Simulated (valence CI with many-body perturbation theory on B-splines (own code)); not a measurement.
**Energy levels of Fm XCVI**

Calculated by valence CI with perturbative core correlation (CI+MBPT): three valence electrons over a frozen Dirac-Fock core [He], a basis of 9 s, 9 p, 8 d, 6 f, 3 g, 1 h functions for each j, with the one-electron correlation potential Σ1 (screened to all orders), the two-electron term Σ2, the three-electron term Σ3, Breit, model QED; selected single and double excitations, second order for the rest, scaled by the run's own slope (own B-spline code, finite nucleus).

No measured spectrum was set against this ion. As an estimate, large intervals hold to a few tenths of a per cent, small ones and those within an open d or f shell to about a per cent.

Levels 1 to 43 of 43, with energies above the lowest level, (2s^2 2p1/2) J=1/2. "Leading %" is the weight of the configuration and term that name the level; weights of strongly mixed levels are sums over their largest components and can fall short, so below about 35 % the name and the second component can differ from the true leading terms, or belong to a minority configuration. In the jj column 3d3/2^4 stands for four electrons in 3d with j = 3/2. Lifetimes count E1, E2, E3, M1 and M2 decay at the calculated energies, and are blank where another channel may lead or the interval is too uncertain; long ones can be off by a factor of two.

| No. | Configuration | Term | J | E (× 10³ cm⁻¹) | Leading % | Lifetime | g | Leading jj |
| --- | --- | --- | --- | --- | --- | --- | --- | --- |
| 1 | 2s2.2p | 2P° | 1/2 | 0.00 | 100 |  | 0.561 | 2s^2 2p1/2 (100 %) |
| 2 | 2s.2p2 | 4P | 1/2 | 3797.1 | 46 | 17.4 ps | 1.925 | 2s 2p1/2^2 (100 %) |
| 3 | 2s2.2p | 2P° | 3/2 | 50111 | 99 | 399 fs | 1.265 | 2s^2 2p3/2 (99 %) |
| 4 | 2s.2p2 | 4P | 3/2 | 52775 | 89 | 246 fs | 1.577 | 2s 2p1/2 2p3/2 (100 %) |
| 5 | 2s.2p2 | 2D | 5/2 | 53109 | 66 | 21.3 ps | 1.255 | 2s 2p1/2 2p3/2 (100 %) |
| 6 | 2s.2p2 | 2D | 3/2 | 54092 | 60 | 3.27 fs | 0.944 | 2s 2p1/2 2p3/2 (100 %) |
| 7 | 2s.2p2 | 2P | 1/2 | 54113 | 67 | 3.13 fs | 1.275 | 2s 2p1/2 2p3/2 (100 %) |
| 8 | 2p3 | 2P° | 3/2 | 57943 | 50 | 4.36 fs | 1.269 | 2p1/2^2 2p3/2 (99 %) |
| 9 | 2s.2p2 | 4P | 5/2 | 103060 | 66 | 13.3 fs | 1.387 | 2s 2p3/2^2 (100 %) |
| 10 | 2s.2p2 | 2S | 1/2 | 104430 | 67 | 4.07 fs | 1.888 | 2s 2p3/2^2 (100 %) |
| 11 | 2s.2p2 | 2P | 3/2 | 104440 | 57 | 2.11 fs | 1.138 | 2s 2p3/2^2 (100 %) |
| 12 | 2p3 | 4S° | 3/2 | 107390 | 56 | 2.14 fs | 1.405 | 2p1/2 2p3/2^2 (100 %) |
| 13 | 2p3 | 2D° | 5/2 | 107530 | 100 | 2.19 fs | 1.124 | 2p1/2 2p3/2^2 (100 %) |
| 14 | 2p3 | 2P° | 1/2 | 108300 | 100 | 2.08 fs | 0.561 | 2p1/2 2p3/2^2 (100 %) |
| 15 | 2p3 | 2P° | 3/2 | 158120 | 50 | 1.43 fs | 1.260 | 2p3/2^3 (100 %) |
| 16 | 2s2.3s | 2S | 1/2 | 181070 | 98 | 691 as | 1.959 | 2s^2 3s (98 %) |
| 17 | 2s2.3p | 2P° | 1/2 | 182250 | 97 | 17.6 fs | 0.630 | 2s^2 3p1/2 (97 %) |
| 18 | 2s.2p.3s | 4P° | 1/2 | 183580 | 86 | 762 as | 2.342 | 2s 2p1/2 3s (99 %) |
| 19 | 2s.2p.3s | 4P° | 3/2 | 183850 | 57 | 699 as | 1.478 | 2s 2p1/2 3s (100 %) |
| 20 | 2s.2p.3s | 2P° | 1/2 | 184320 | 96 | 819 as | 0.604 | 2s 2p1/2 3s (99 %) |
| 21 | 2s.2p.3p | 4D | 1/2 | 184560 | 72 | 1.18 fs | 0.217 | 2s 2p1/2 3p1/2 (100 %) |
| 22 | 2s.2p.3p | 4D | 3/2 | 184820 | 38 | 470 as | 1.032 | 2s 2p1/2 3p1/2 (100 %) |
| 23 | 2s.2p.3p | 4P | 1/2 | 185530 | 44 | 790 as | 1.848 | 2s 2p1/2 3p1/2 (99 %) |
| 24 | 2p2.3s | 4P | 1/2 | 187990 | 44 | 844 as | 1.961 | 2p1/2^2 3s (98 %) |
| 25 | 2p2.3p | 2P° | 1/2 | 188860 | 47 | 307 as | 0.622 | 2p1/2^2 3p1/2 (98 %) |
| 26 | 2s2.3p | 2P° | 3/2 | 197060 | 99 | 12.1 fs | 1.303 | 2s^2 3p3/2 (99 %) |
| 27 | 2s2.3d | 2D | 3/2 | 197700 | 98 | 145 as | 0.770 | 2s^2 3d3/2 (98 %) |
| 28 | 2s.2p.3p | 4P | 3/2 | 199560 | 32 | 2.15 fs | 1.375 | 2s 2p1/2 3p3/2 (100 %) |
| 29 | 2s.2p.3p | 2D | 5/2 | 199850 | 43 | 11.0 fs | 1.276 | 2s 2p1/2 3p3/2 (99 %) |
| 30 | 2s.2p.3p | 2D | 3/2 | 199930 | 42 | 987 as | 1.213 | 2s 2p1/2 3p3/2 (100 %) |
| 31 | 2s.2p.3p | 2P | 1/2 | 199960 | 45 | 593 as | 1.347 | 2s 2p1/2 3p3/2 (100 %) |
| 32 | 2s.2p.3d | 4F° | 3/2 | 200090 | 66 | 525 as | 0.581 | 2s 2p1/2 3d3/2 (100 %) |
| 33 | 2s.2p.3d | 2F° | 5/2 | 200390 | 39 | 964 as | 0.959 | 2s 2p1/2 3d3/2 (100 %) |
| 34 | 2s.2p.3d | 2P° | 3/2 | 200550 | 30 | 127 as | 1.087 | 2s 2p1/2 3d3/2 (100 %) |
| 35 | 2s.2p.3d | 4D° | 1/2 | 200600 | 51 | 119 as | 0.456 | 2s 2p1/2 3d3/2 (100 %) |
| 36 | 2s2.3d | 2D | 5/2 | 201140 | 98 | 181 as | 1.173 | 2s^2 3d5/2 (98 %) |
| 37 | 2s.2p.3d | 4P° | 5/2 | 203580 | 32 | 180 as | 1.281 | 2s 2p1/2 3d5/2 (100 %) |
| 38 | 2p2.3p | 2P° | 3/2 | 203750 | 24 | 475 as | 1.259 | 2p1/2^2 3p3/2 (75 %) |
| 39 | 2s.2p.3d | 2F° | 7/2 | 203860 | 43 | 182 as | 1.191 | 2s 2p1/2 3d5/2 (100 %) |
| 40 | 2s.2p.3d | 2F° | 5/2 | 203990 | 43 | 180 as | 1.067 | 2s 2p1/2 3d5/2 (100 %) |
| 41 | 2s.2p.3d | 2P° | 3/2 | 204120 | 30 | 219 as | 1.184 | 2s 2p1/2 3d5/2 (76 %) |
| 42 | 2p2.3d | 2D | 3/2 | 204330 | 44 | 913 as | 0.768 | 2p1/2^2 3d3/2 (99 %) |
| 43 | 2p2.3d | 2D | 5/2 | 207840 | 38 | 182 as | 1.172 | 2p1/2^2 3d5/2 (99 %) |

The ionisation energy to 2s2 1S_0 of the next ion comes out as 39101 eV (NIST: 39100 ± 400 eV (theoretical)). All 43 levels together are meant to be complete up to 207960 × 10³ cm⁻¹.

Run time: the calculation behind this needed 11 s (wall time) on one thread of Arm Neoverse V1. The host was shared with other jobs, which can slow a run.
